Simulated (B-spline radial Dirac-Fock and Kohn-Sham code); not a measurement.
**Fr²⁸⁺: eigenvalues, ΔSCF and the reference**

System: francium as Fr²⁸⁺, [Kr] 4d10 4f13.

The density-functional columns are spherical, spin-unpolarised Dirac-Kohn-Sham results without Breit or QED terms: −ε is minus the orbital energy of the initial state and ΔSCF the difference of two total energies. The reference in the last column comes from Dirac-Fock (average of configuration) total-energy differences with a finite nucleus, the Breit interaction including its frequency dependence, and self-energy and vacuum-polarisation corrections. All numbers are from a B-spline atomic structure program, in eV; a selection of levels is shown. The Kohn-Sham columns are given as differences from the reference. For the 1s level of heavy atoms much of the gap between ΔSCF and the reference is the Breit and QED part, -605.1 eV here; for other levels the error of the functional can be larger.

| level | LDA −ε − DF | LDA ΔSCF − DF | Dirac-Fock |
| --- | --- | --- | --- |
| K | -121.8 | +598.4 | 101968.9 |
| L1 | -194.0 | -44.7 | 19467.6 |
| L2 | -129.6 | +60.6 | 18731.2 |
| L3 | -160.1 | -4.7 | 15853.2 |
| M1 | -118.3 | -63.8 | 5458.8 |
| M2 | -96.2 | -38.2 | 5128.5 |
| M3 | -96.8 | -44.5 | 4466.9 |
| M4 | -73.8 | -13.2 | 3939.8 |
| M5 | -76.2 | -17.7 | 3803.8 |
| N1 | -67.2 | -37.3 | 1925.1 |
| N2 | -57.8 | -27.9 | 1778.2 |
| N3 | -57.1 | -29.1 | 1604.2 |
| N4 | -43.5 | -15.3 | 1366.6 |
| N5 | -43.6 | -15.9 | 1333.6 |
| N6,7 | -27.5 | +0.9 | 1019.7 |

Values without a named source are computed, but for edge energies of neutral atoms, which are taken from tables.
